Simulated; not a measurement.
`[F][AlH][SiH2][SiH2][AlH2]` + silanol → `[F][AlH][O][SiH3]` + `[AlH2][SiH2][SiH3]`  (cleavage of the Al–Si bond)

Computed with an electronic-structure code on PBE0-D4/def2-TZVP structures; ΔE is electronic, products minus reactants. CCSD(T)/CBS is the MP2 limit (def2-TZVPP, def2-QZVPP) plus CCSD(T) − MP2 in def2-TZVPP, frozen cores. This one scheme is used for every species. Functionals use def2-TZVPP. Each species was taken in one conformer, which may not be the lowest. Close contacts that the SMILES don't draw, and that count in the energies: Al···F 1.96 Å in `[F][AlH][SiH2][SiH2][AlH2]`.

| level | ΔE (kJ/mol) | difference from CCSD(T)/CBS |
| --- | --- | --- |
| r2SCANh-D4 | -90.6 | 5.8 |
| CAM-B3LYP-D4 | -107.8 | -11.4 |
| ωB97M-V | -95.3 | 1.1 |
| B2PLYP | -111.4 | -15.0 |
| r2SCAN0 | -93.0 | 3.4 |
| BHLYP | -117.4 | -21.0 |
| CAM-B3LYP | -113.1 | -16.7 |
| RPA@PBE/def2-TZVPP | -100.4 | -4.0 |
| CCSD/def2-SVP | -95.3 | 1.1 |
| CCSD/def2-TZVPP | -106.7 | -10.3 |
| CCSD(T)/CBS | -96.4 | 0 |

Largest T1 diagnostic among the species: 0.014.

From PBE to PBE0 (25 % exact exchange), in def2-TZVPP and without D4, ΔE moves by −4.5 kJ/mol. Leaving LDA and LC-ωPBE aside and taking each functional with its dispersion term where it has one, the values, not all of them listed here, spread over 37.8 kJ/mol, from B2PLYP to PBE-D4. LDA lies +18.7 kJ/mol from PBE without D4.

CCSD(T)/CBS has its own doubt, a few kJ/mol and more with outer-core shells, so smaller differences from it don't rank the levels.

Wall times of runs on species here (6 to 12 atoms): CCSD(T)/def2-SVP single point (4 runs), 0.4 to 5 s each; PBE0-D4/def2-TZVP vibrational analysis (4 runs), 22 s to 3.9 min each. They ran on 2 to 4 threads of various AMD EPYC, Arm Neoverse and Intel Xeon processors (where recorded). Some hosts were shared, so the times are rough. The program was a development build.
